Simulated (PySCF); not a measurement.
An unknown gives this computed stick spectrum. The calculation used TDDFT B3LYP/def2-SVPD, vertical, gas phase, core orbitals frozen in the response (PySCF 2.14.0, density-fitted response routines). Geometries: PBE0-D3(BJ)/def2-SVP, one conformer each. Relativistic effects are left out although some hold elements past zinc.

```json
{"state": "S1", "E (eV)": "5.21", "f": "0.020", "main configurations (H = HOMO, L = LUMO)": "H→L (92%)"}
{"state": "S2", "E (eV)": "5.50", "f": "0.0087", "main configurations (H = HOMO, L = LUMO)": "H→L+1 (92%)"}
{"state": "S3", "E (eV)": "5.75", "f": "0.027", "main configurations (H = HOMO, L = LUMO)": "H→L+2 (86%), H→L+3 (9%)"}
{"state": "S4", "E (eV)": "5.98", "f": "0.0019", "main configurations (H = HOMO, L = LUMO)": "H→L+3 (89%), H→L+2 (10%)"}
{"state": "S5", "E (eV)": "6.34", "f": "0.015", "main configurations (H = HOMO, L = LUMO)": "H→L+4 (82%), H→L+5 (17%)"}
{"state": "S6", "E (eV)": "6.45", "f": "0.041", "main configurations (H = HOMO, L = LUMO)": "H→L+5 (79%), H→L+4 (16%)"}
{"state": "S7", "E (eV)": "6.81", "f": "0.027", "main configurations (H = HOMO, L = LUMO)": "H→L+6 (95%)"}
{"state": "S8", "E (eV)": "6.89", "f": "0.020", "main configurations (H = HOMO, L = LUMO)": "H→L+7 (92%)"}
{"state": "S9", "E (eV)": "7.20", "f": "0.0066", "main configurations (H = HOMO, L = LUMO)": "H→L+8 (88%)"}
{"state": "S10", "E (eV)": "7.43", "f": "0.028", "main configurations (H = HOMO, L = LUMO)": "H→L+9 (90%)"}
{"state": "S11", "E (eV)": "7.61", "f": "0.037", "main configurations (H = HOMO, L = LUMO)": "H→L+10 (88%)"}
{"state": "S12", "E (eV)": "7.83", "f": "0.014", "main configurations (H = HOMO, L = LUMO)": "H→L+11 (71%), H→L+12 (19%)"}
{"state": "S13", "E (eV)": "7.92", "f": "0.019", "main configurations (H = HOMO, L = LUMO)": "H→L+13 (82%), H→L+12 (11%)"}
{"state": "S14", "E (eV)": "7.94", "f": "0.0058", "main configurations (H = HOMO, L = LUMO)": "H→L+12 (42%), H-1→L (21%), H→L+11 (16%)"}
{"state": "S15", "E (eV)": "7.98", "f": "0.015", "main configurations (H = HOMO, L = LUMO)": "H-1→L (72%), H→L+12 (19%)"}
```

Question: Which structure fits?
A. `CC1=C[C@@H]1C`
B. `C1CC12CC2`
C. `[H][Ge]([H])([CH3])[N](C)CC`
D. `[CH3][GeH2][NH]C(C)C`

Answer: C. Its S1, at 5.21 eV, is the lowest among the candidates; the nearest of the others has S1 at 5.56 eV. S1 is HOMO→LUMO (92%). Löwdin shares by element: HOMO nitrogen 55%, carbon 16% or more, germanium 7% (atoms not listed hold the other 22%); LUMO germanium 30%, carbon 20% or more, hydrogen 6% or more (atoms not listed hold the other 44%). At the same level the other candidates give, for their lowest levels:
- `C1CC12CC2`: 7.46 eV (f 0.011); 7.75 eV (f 0.056 summed over 2 states); 7.92 eV (f 0.078 summed over 2 states); 7.96 eV (f 0.000); 8.14 eV (f 0.000 summed over 2 states); T1 7.34 eV; HOMO -7.62, LUMO 0.75 eV
- `[H][Ge]([H])([CH3])[NH]C(C)C`: 5.56 eV (f 0.008); 5.80 eV (f 0.011); 6.04 eV (f 0.013); 6.54 eV (f 0.020); 6.83 eV (f 0.024); T1 5.37 eV; HOMO -6.22, LUMO 0.26 eV
- `CC1=C[C@@H]1C`: 6.22 eV (f 0.002); 6.26 eV (f 0.032); 6.31 eV (f 0.089); 7.07 eV (f 0.035); 7.12 eV (f 0.026); T1 4.21 eV; HOMO -6.62, LUMO 0.16 eV
Triplets come from the Tamm–Dancoff approximation.

Time and hardware: 4 timed runs behind this (TDDFT B3LYP/def2-SVPD; inputs of 13 to 19 atoms) needed 57 s to 3 min of wall time each, on one thread of AMD EPYC or Intel Xeon at 2.5 GHz (where recorded). Some hosts were shared, so the times are rough.
